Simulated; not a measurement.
The numbers below are computed, except where a source is named.
Species: the berkelium ion Bk3+. Configuration: [Rn] 5f8. Code: a radial shooting solver on a logarithmic mesh with Libxc functionals. Model: Dirac Kohn-Sham, PBE, spin-unpolarised, spherical densities, point nucleus; open shells fill j = l - 1/2 first.

Normalised radial functions P(r) = r R(r) (large component), r in bohr:

r	6p1/2	5f5/2	5f7/2
0.001246	0.0185	0.0000	0.0000
0.001676	0.0241	0.0000	0.0000
0.002235	0.0314	0.0000	0.0000
0.003005	0.0416	0.0000	0.0000
0.00404	0.0555	0.0000	0.0000
0.005432	0.0740	0.0000	0.0000
0.007245	0.0972	0.0001	0.0000
0.00974	0.1262	0.0002	0.0001
0.0131	0.1575	0.0006	0.0004
0.01747	0.1828	0.0015	0.0012
0.02348	0.1888	0.0040	0.0033
0.03157	0.1527	0.0105	0.0090
0.04211	0.0587	0.0253	0.0223
0.05661	-0.0917	0.0585	0.0530
0.07612	-0.2324	0.1241	0.1146
0.1023	-0.2408	0.2343	0.2202
0.1365	-0.0395	0.3761	0.3590
0.1835	0.2680	0.4998	0.4849
0.2467	0.3420	0.4885	0.4849
0.3291	-0.0055	0.2475	0.2618
0.4424	-0.4659	-0.2181	-0.1871
0.5948	-0.4200	-0.7134	-0.6782
0.7933	0.2039	-0.9828	-0.9591
1.067	0.8444	-0.9480	-0.9442
1.434	0.9643	-0.7085	-0.7212
1.928	0.6422	-0.4253	-0.4446
2.572	0.2745	-0.2065	-0.2231
3.457	0.0684	-0.0737	-0.0832
4.648	0.0087	-0.0172	-0.0205

6p1/2: eigenvalue -60.259 eV, 4 radial nodes at r = 0.0477, 0.142, 0.328, 0.732 bohr, <r> = 1.46 bohr, 90 % of the charge inside 2.09 bohr. 5f5/2: eigenvalue -32.123 eV, 1 radial node at r = 0.390 bohr, <r> = 1.15 bohr, 90 % of the charge inside 1.83 bohr. 5f7/2: eigenvalue -30.557 eV, 1 radial node at r = 0.396 bohr, <r> = 1.18 bohr, 90 % of the charge inside 1.89 bohr.

The run behind this took 0.24 s on one thread (processor not recorded).
